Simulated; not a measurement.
Reactions of `C#[C][Hf]([OH])([OH])[OH]`.

Isolated molecules relaxed with PBE0-D4/def2-TZVP; ΔE leaves out vibrations. CCSD(T)/CBS adds triple-zeta CCSD(T) − MP2 to the extrapolated MP2 energy (def2 sets, frozen cores). This one scheme is used for every species. DFT in def2-TZVPP. Elements past krypton have def2 core potentials. For Hf, I, Se, Ti outer-core shells are correlated without core-valence functions, which leaves a few kJ/mol of doubt a bond. Scalar relativity is left out up to krypton. Each species was taken in one conformer, which may not be the lowest.

| reaction | RPA@PBE/def2-TZVPP (kcal/mol) |
| --- | --- |
| `C#[C][Hf]([OH])([OH])[OH]` + H–F → `C#[C][Hf]([OH])([OH])[F]` + H₂O | -11.8 |
| `C#[C][Hf]([OH])([OH])[OH]` + H₂S → `[OH][Hf]([OH])([OH])[SH]` + `C#C` | -10.9 |
| `C#[C][Hf]([OH])([OH])[OH]` + H₂Se → `[OH][Hf]([OH])([OH])[SeH]` + `C#C` | -13.3 |
| `C#[C][Hf]([OH])([OH])[OH]` + `[OH][Ti]([F])([Cl])[I]` → `[OH][Hf]([OH])([OH])[I]` + `C#[C][Ti]([OH])([F])[Cl]` | -0.2 |
| `C#[C][Hf]([OH])([OH])[OH]` + HI → `[OH][Hf]([OH])([OH])[I]` + `C#C` | -25.4 |
| `C#[C][Hf]([OH])([OH])[OH]` + `OB(F)F` → `C#[C][Hf]([OH])([OH])[F]` + `OB(O)F` | -8.2 |
| `C#[C][Hf]([OH])([OH])[OH]` + `CC(C)N` → `CC(C)[NH][Hf]([OH])([OH])[OH]` + `C#C` | -4.2 |
| `C#[C][Hf]([OH])([OH])[OH]` + H₂O → `[OH][Hf]([OH])([OH])[OH]` + `C#C` | -17.1 |
| `C#[C][Hf]([OH])([OH])[OH]` + H–F → `[OH][Hf]([OH])([OH])[F]` + `C#C` | -30.5 |
| `C#[C][Hf]([OH])([OH])[OH]` + `O=C=N[SiH3]` → `O=C=[N][Hf]([OH])([OH])[OH]` + `C#C[SiH3]` | -11.6 |

Give the CCSD(T)/CBS values in the same order. (Estimate.)

The calculation gave: -11.7, -14.0, -16.6, -1.5, -29.7, -8.5, -5.3, -19.4, -32.6, -12.7 kcal/mol.

Largest T1 diagnostic: 0.024, for `C#[C][Ti]([OH])([F])[Cl]`.

Wall-clock times of runs on species here (2 to 19 atoms): PBE0-D4/def2-TZVPP single point (22 runs), 0.15 to 8.5 s each on 2 to 4 threads, plus one NVIDIA H100 GPU for one of the runs; PBE0-D4/def2-TZVP vibrational analysis (21 runs), 0.8 s to 4.1 min each on 2 to 4 threads. They ran on various AMD EPYC, Arm Neoverse and Intel Xeon processors (where recorded). Some hosts and some GPUs were shared with other jobs. The program was a development build.
